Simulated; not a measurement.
Reactions of CH₆BFOSi (`OC([SiH3])BF`).

Program: an electronic-structure code. Geometries: PBE0-D4/def2-TZVP. ΔE: electronic, gas phase. CCSD(T)/CBS is the MP2 limit (def2-TZVPP, def2-QZVPP) plus CCSD(T) − MP2 in def2-TZVPP, frozen cores. This one scheme is used for every species. DFT in def2-TZVPP. Each species was taken in one conformer, which may not be the lowest.

```csv
reaction,ωB97X-V (kJ/mol),PBE-D4 (kJ/mol),CCSD(T)/CBS(def2) (kJ/mol)
`OC([SiH3])BF` + H₂ → `OCBF` + SiH₄,-34,-23,-30
`OC([SiH3])BF` + HCl → `OC([SiH3])Cl` + `BF`,56,60,57
`OC([SiH3])BF` + NH₃ → `NC(O)BF` + SiH₄,40,43,46
`OC([SiH3])BF` + CH₄ → `CC([SiH3])BF` + H₂O,-55,-51,-67
```

Largest T1 diagnostic: 0.013, for `BF`.

Wall-clock times of runs on species here: MP2/def2-QZVPP single point (4 runs), 16 to 27 s each. They ran on 2 to 4 threads of various Arm Neoverse and Intel Xeon processors. Shared hosts; development build.
